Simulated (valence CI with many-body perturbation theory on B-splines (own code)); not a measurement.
# Mc XLIII: what the settings do

Computed by configuration interaction combined with many-body perturbation theory (CI+MBPT): five valence electrons over a frozen Dirac-Fock core [Xe] 4f14, radial functions for each j: 6 s, 6 p, 5 d, 5 f, 1 g, with the one-electron correlation potential Σ1 (screened to all orders), the two-electron term Σ2, the three-electron term Σ3, Breit, model QED; selected single and double excitations, second order for the rest, scaled by the run's own slope (own B-spline code, finite nucleus).

The last digits are not significant, and no measured levels were compared; by estimate large intervals hold to a few tenths of a per cent, small ones and those within an open d or f shell to about a per cent. Only levels of the ground parity were solved; by the run's estimate the other parity begins above the list, which can be wrong where configurations are misplaced. The start configuration was taken from a lighter ion of the sequence.

The reference run has the lowest level (5d3/2^4 5d5/2) J=5/2 and an ionisation energy of 1587.69 eV. Its largest variational space holds 9997 state functions.

Levels are named by their leading jj configuration (3d3/2^4 stands for four electrons in 3d with j = 3/2), which in mixed levels can hold well under half, so a name can repeat and another be missing. Letters in brackets count levels of one name in rising energy.

Changed runs:
A. shift of the energy in Σ1 (hartree) 0 → 24.544
B. size limit of the variational space 10000 → 6000
C. correlating orbitals by l 3 3 3 3 1 → 2 5 5 4 2
D. scale of Σ1 1 → 3 (bad on purpose)

Excitation energies of the reference run in cm⁻¹, and shifts in cm⁻¹:

| Level | Reference | A | B | C | D |
| --- | --- | --- | --- | --- | --- |
| (5d3/2^3 5d5/2^2) J=5/2 [a] | 337708 | +1832 | -33 | +18 | +5071 |
| (5d3/2^3 5d5/2^2) J=7/2 [a] | 368859 | +1826 | -37 | +33 | +5057 |
| (5d3/2^3 5d5/2^2) J=3/2 [a] | 373375 | +1829 | +8.0 | +56 | +5049 |
| (5d3/2^3 5d5/2^2) J=11/2 | 376962 | +1824 | +52 | +70 | +5071 |
| (5d3/2^3 5d5/2^2) J=9/2 | 389437 | +1832 | -38 | +12 | +4999 |
| (5d3/2^3 5d5/2^2) J=5/2 [b] | 399221 | +1840 | -25 | -14 | +5092 |
| (5d3/2^3 5d5/2^2) J=7/2 [b] | 410116 | +1833 | -35 | +15 | +5085 |
| (5d3/2^3 5d5/2^2) J=1/2 | 411131 | +1861 | -89 | -25 | +5142 |
| (5d3/2^3 5d5/2^2) J=3/2 [b] | 460445 | +1867 | +38 | +38 | +5123 |
| (5d3/2^2 5d5/2^3) J=5/2 [a] | 702892 | +3650 | -18 | +65 | +10087 |
| (5d3/2^2 5d5/2^3) J=7/2 [a] | 728515 | +3658 | -5.8 | +109 | +10121 |
| (5d3/2^2 5d5/2^3) J=11/2 | 733727 | +3656 | +78 | +104 | +10131 |
| Ionisation energy (eV) | 1587.69 | +0.26 | -0.012 | +0.0078 | +4.83 |

Timing: 5 timed runs behind this needed 1.8 to 2.5 min of wall time each (median 2.2 min), on one thread of Arm Neoverse N1. The hosts were shared with other jobs, which can slow a run.
